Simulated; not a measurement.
The gradient vanishes at this geometry of [boroxine]+ (point group C2v).

```xyz
9

B     -0.6888     1.2929     0.2720
O     -1.2687     0.0208     0.2255
B     -0.6854    -1.1849    -0.0174
O      0.6740    -1.2649    -0.2661
B      1.3456    -0.0549    -0.2434
O      0.6719     1.1004     0.0097
H     -1.2351     2.3179     0.4879
H     -1.3624    -2.2015    -0.0165
H      2.5489    -0.0258    -0.4517
```
Charge +1, spin multiplicity 2.

Question: A frequency calculation with PBE/def2-TZVP, unrestricted follows. What does it show?

Answer: Minimum. Harmonic wavenumbers (cm⁻¹): 181, 184, 253, 320, 482, 637, 746, 788, 814, 827, 862, 908, 919, 950, 1013, 1117, 1230, 1317, 2309, 2398, 2769. No other multiplicity that converged ends lower. At this point <S²> = 0.75.
